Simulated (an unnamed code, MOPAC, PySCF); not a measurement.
Noncovalent pair: HF (SMILES F) (first 2 atoms) with CHF3 (SMILES FC(F)F); geometry from B3LYP-D3(BJ)/def2-TZVP, rigid monomers moved along the line of their centres of mass till H2···F3 is 1.83 Å.
(charge 0, multiplicity 1):
```xyz
7

F      0.25024     0.23257    -0.14423
H     -0.02466     0.91422     0.42293
F     -0.16773     1.12357     2.23585
C      0.21655    -0.05161     2.80063
F     -0.82333    -0.53473     3.48393
F      1.21034     0.21112     3.65204
H      0.53471    -0.74481     2.02336
```

Counterpoise-corrected where a basis set is named; no monomer relaxation. Rows marked so take none.

Cores are frozen in the correlated methods. CBS: X⁻³ extrapolation of the correlation energy, Hartree–Fock from the larger set. Rows in 3-21G, 6-31G* carry no dispersion term and start afresh at each structure (6-31G* with six Cartesian d functions). The state that AM1, PM3 reach isn't checked.

Run with the unnamed code (Gaussian orbitals); MOPAC for AM1, PM3 (differences of heats of formation); PySCF for 3-21G rows, 6-31G* rows, the dispersion terms.

Other levels give for the interaction energy: PBE/def2-TZVPPD -1.74; B3LYP/def2-TZVPPD -1.53; B3LYP-D3(BJ)/def2-TZVPPD -2.41; wB97M-V/def2-TZVPPD -2.54; MP2/CBS(aug-cc-pVDZ, aug-cc-pVTZ) + ΔCCSD(T)/aug-cc-pVDZ -2.32 kcal/mol.

Common cheap choices:

```
level                            interaction energy (kcal/mol)  less -2.32 (MP2/CBS(aug-cc-pVDZ, aug-cc-pVTZ) + ΔCCSD(T)/aug-cc-pVDZ)
-------------------------------  -----------------------------  ---------------------------------------------------------------------
AM1                                                      -0.35                                                                   1.98
PM3                                                      -2.85                                                                  -0.53
HF/3-21G (no counterpoise)                               -8.34                                                                  -6.02
HF/6-31G*                                                -1.02                                                                   1.31
HF/6-31G* (no counterpoise)                              -3.84                                                                  -1.52
B3LYP/3-21G (no counterpoise)                           -11.59                                                                  -9.26
B3LYP/6-31G* (no counterpoise)                           -6.36                                                                  -4.03
M06-2X/6-31G* (no counterpoise)                          -6.74                                                                  -4.41
```

The unnamed code is a quantum-chemistry and plane-wave program.
